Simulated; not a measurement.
Results of a calculation; reference values are marked as such.
Valence configurations of Fl (all share [Rn]). Code: a radial shooting solver on a logarithmic mesh with Libxc functionals. Model: non-relativistic Kohn-Sham, PBE, spin-polarised, spherical densities, point nucleus; open shells are filled with parallel spins first (spin-orbit coupling, left out, can overturn this in heavy ions); relativity is left out, which matters for an element this heavy. Energies are relative to 5f14 6d10 7s2 7p2; eigenvalues in eV for spin up.

valence	E (eV)	moment (Bohr magnetons)	e(5f)	e(6d)	e(7p)	e(7s)
5f14 6d10 7s2 7p2	0.000	2	-126.03	-22.861	-3.979	-8.904
5f14 6d10 7s1 7p3	3.500	4	-126.86	-23.742	-4.652	-9.772
5f14 6d9.5 7s2 7p2.5	9.656	3	-128.61	-24.926	-4.532	-9.752
5f14 6d9 7s2 7p3	19.883	4	-131.17	-26.952	-5.061	-10.562
5f13.5 6d10 7s2 7p2.5	62.425	3	-132.71	-25.489	-4.538	-9.778
5f13 6d10 7s2 7p3	127.68	4	-139.42	-28.122	-5.080	-10.624
5f13 6d10 7s1 7p4	133.32	4	-140.48	-29.150	-5.537	-11.262
5f13 6d9 7s2 7p4	153.16	4	-144.82	-32.342	-5.863	-11.963
5f13 6d9 7s1.5 7p4.5	156.18	4	-145.31	-32.817	-6.072	-12.254
5f12 6d10 7s2 7p4	268.36	4	-153.16	-33.575	-5.878	-12.023

A standard periodic table (an extrapolation for this element) lists [Rn] 5f14 6d10 7s2 7p2 as the ground configuration; this level of theory agrees among the configurations tried. The energies are those of spherical high-spin densities, not of single terms. Relativity is left out, which favours d and f over s occupation in heavy atoms.

Cost: 10 timed runs behind this took 0.36 to 0.39 s of wall time each (median 0.38 s), on one thread (processor not recorded).
